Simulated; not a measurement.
The program was given this input:
Input:
```yaml
crystal:
  periodic: [false, false, false]
  atoms:
    - {symbol: P, position_ang: [-0.00000000, -0.00000000, -0.08742886]}
    - {symbol: H, position_ang: [0.00000000, 0.00000000, 1.31143294]}
basis:
  gaussian:
    orbitals: def2-SVP
hamiltonian:
  xc: pbe0
magnetization: {spin_polarized: true, initial_magnetization: 2}
```

Task: What does this run give for the <S^2>, number of basis functions?

Result: 
```yaml
"<S^2>": 2.007
number_of_basis_functions: 23
```
